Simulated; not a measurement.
Calculated with an electronic-structure code (gas phase, PBE0-D4/def2-TZVP geometries, no zero-point term in ΔE). CBS: MP2 limit from def2 TZ/QZ plus the TZ coupled-cluster correction, frozen cores. This one scheme is used for every species. DFT in def2-TZVPP. For Ge outer-core shells are correlated without core-valence functions, which leaves a few kJ/mol of doubt a bond. Scalar relativity is left out up to krypton. One conformer a species, not always the lowest.

Reaction (β-hydride elimination): `CC[O][Ge]([F])([F])[O]CC` → `CC[O][GeH]([F])[F]` + acetaldehyde

`CC[O][Ge]([F])([F])[O]CC`:

```xyz
19

C    -0.842   -1.954    2.402
C    -0.927   -1.570    0.949
O     0.396   -1.572    0.408
Ge    0.664   -1.029   -1.221
F    -0.223   -1.969   -2.340
F     2.326   -1.287   -1.526
O     0.216    0.621   -1.536
C     0.856    1.679   -0.819
C     0.184    2.974   -1.193
H    -0.398   -2.946    2.510
H    -0.228   -1.240    2.954
H    -1.840   -1.970    2.846
H    -1.552   -2.281    0.398
H    -1.378   -0.576    0.840
H     0.778    1.504    0.262
H     1.920    1.709   -1.076
H    -0.874    2.950   -0.927
H     0.655    3.808   -0.667
H     0.266    3.151   -2.266
```

`CC[O][GeH]([F])[F]`:

Cartesian coordinates in Å:
```
C -1.116 0.085 -1.621
C 0.097 0.050 -0.729
O -0.341 -0.117 0.618
Ge 0.809 -0.200 1.921
F 1.821 1.193 1.854
F -0.121 -0.050 3.350
H -0.814 0.214 -2.663
H -1.769 0.914 -1.343
H -1.683 -0.844 -1.536
H 0.670 0.979 -0.822
H 0.757 -0.780 -1.019
H 1.689 -1.443 1.988
```

`CC=O`:

Cartesian coordinates in Å:
```
C -0.258 0.422 -0.416
C 0.366 -0.540 0.542
O 1.526 -0.544 0.851
H -0.716 -0.132 -1.241
H 0.481 1.124 -0.798
H -1.068 0.961 0.086
H -0.331 -1.291 0.977
```

Q: Is it downhill or uphill in electronic energy at CCSD(T)/CBS, and by how much? (An estimate is asked.)

A: the program gave: Uphill: ΔE = +30.5 kcal/mol.

Q: What do these levels give: LDA (SPW92), r2SCAN-D4, B97M-V, ωB97M-V, revPBE, BLYP, BHLYP, RPA@PBE/def2-TZVPP, CCSD/def2-SVP, HF/def2-TZVPP, MP2/def2-TZVPP, CCSD(T)/def2-TZVPP? (Best estimate.)

A: Computed: LDA (SPW92) 34.4, r2SCAN-D4 29.7, B97M-V 27.5, ωB97M-V 29.1, revPBE 19.1, BLYP 18.1, BHLYP 27.3, RPA@PBE/def2-TZVPP 28.4, CCSD/def2-SVP 27.9, HF/def2-TZVPP 24.4, MP2/def2-TZVPP 32.0, CCSD(T)/def2-TZVPP 30.4 kcal/mol.

Largest T1 diagnostic among the species: 0.014.

Leaving LDA and LC-ωPBE aside and taking each functional with its dispersion term where it has one, the values, not all of them listed here, spread over 8.6 kcal/mol, from BLYP-D4 to r2SCAN0-D4. LDA lies +10.5 kcal/mol from PBE without D4. From BLYP to BHLYP (50 % exact exchange), in def2-TZVPP and without D4, ΔE moves by +9.3 kcal/mol. The D4 term adds +4.2 kcal/mol with B3LYP and +2.5 kcal/mol with PBE0; it sums over pairs of atoms, weighted by their polarisabilities, and B3LYP, whose exchange is more repulsive, gets the larger term.

B3LYP here is the variant with VWN-RPA as its local correlation; programs differ in this.

Wall-clock times of runs on species here (7 to 19 atoms): r2SCAN0-D4/def2-TZVPP single point (3 runs), 1.4 to 20 s each on 2 to 4 threads, plus one NVIDIA H100 GPU for 2 of the runs; BLYP-D4/def2-TZVPP single point (3 runs), 0.65 to 17 s each on 2 to 4 threads, plus one NVIDIA H100 GPU for 2 of the runs; r2SCAN-D4/def2-TZVPP single point (3 runs), 1.6 to 19 s each on 2 to 4 threads, plus one NVIDIA H100 GPU for 2 of the runs; B97M-V/def2-TZVPP single point (3 runs), 2.5 to 24 s each on 2 to 4 threads, plus one NVIDIA H100 GPU for 2 of the runs; CCSD(T)/def2-TZVPP single point (3 runs), 8.5 to 72 s each on 2 to 4 threads, plus one NVIDIA H100 GPU for 2 of the runs; PBE0-D4/def2-TZVP vibrational analysis (2 runs), 21 s to 2.6 min each on 2 to 4 threads, plus one NVIDIA H100 GPU for one of the runs. They ran on AMD EPYC 7R13 or Arm Neoverse V1 (where recorded). Some hosts and some GPUs were shared with other jobs. The program was a development build.
